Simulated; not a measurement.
All-electron atom: Mt I in [Rn] 5f14 6d7 7s2 (a chosen configuration; the ground configuration is not known). Method: scalar-relativistic Kohn-Sham, BLYP, spin-polarised, spherical densities, point nucleus; open shells are filled with parallel spins first (spin-orbit coupling, left out, can overturn this in heavy ions); computed with a radial shooting solver on a logarithmic mesh with Libxc functionals. Some entries of the table are withheld. Estimate them.

orbital  occ.  eigenvalue (eV)  <1/r> (bohr^-1)  <r> (bohr)
1s down     1        -179653.1            178.3     0.01025
1s up       1        -179653.1            178.3     0.01025
2s up       1        -36089.39            41.93     0.04311
2s down     1        -36089.31            41.93     0.04311
2p up       3        -27450.73            30.22     0.04307
2p down     3        -27450.65            30.22     0.04307
3s up       1        -9587.293            14.97      0.1124
3s down     1        -9587.262            14.97      0.1124
3p up       3        -7277.828            11.81      0.1216
3p down     3        -7277.796            11.81      0.1216
3d up       5        -5830.811            10.68      0.1120
3d down     5        -5830.752            10.68      0.1120
4s up       1        -2689.861            6.536      0.2401
4s down     1        -2689.791            6.536      0.2401
4p up       3        -1943.757            5.345      0.2683
4p down     3        -1943.696            5.345      0.2683
4d up       5        -1392.766            4.792      0.2771
4d down     5        -1392.692            4.792      0.2771
4f up       7        -869.3161            4.439      0.2640
4f down     7        -869.2451            4.439      0.2640
5s up       1        -673.8686            3.076      0.4768
5s down     1        -673.6994            3.076      0.4769
5p up       3        -428.3480            2.522      0.5509
5p down     3        -428.1989            2.522      0.5509
5d up       5        -230.7207            2.145      0.6252
5d down     5        -230.5744            2.145      0.6251
6s up       1        -113.1924            1.364      0.9964
6s down     1        -112.5485            1.369      0.9935
6p up       3         -50.8682            1.036       1.262
5f up       7         -49.6672            1.677      0.7771
6p down     3         -49.6583            1.042       1.257
5f down     7         -49.3565            1.681      0.7744
7s up       1              (1)           0.4783       2.656
7s down     1              (2)           0.4632       2.739
6d up       5          -6.3071              (3)       1.974
6d down     2          -4.8953              (4)       2.031

Answer. 
(1) 7s up eigenvalue (eV): -8.5155
(2) 7s down eigenvalue (eV): -7.4963
(3) 6d up <1/r> (bohr^-1): 0.6584
(4) 6d down <1/r> (bohr^-1): 0.6468

The run behind this needed 0.48 s of wall time on one thread (processor not recorded).
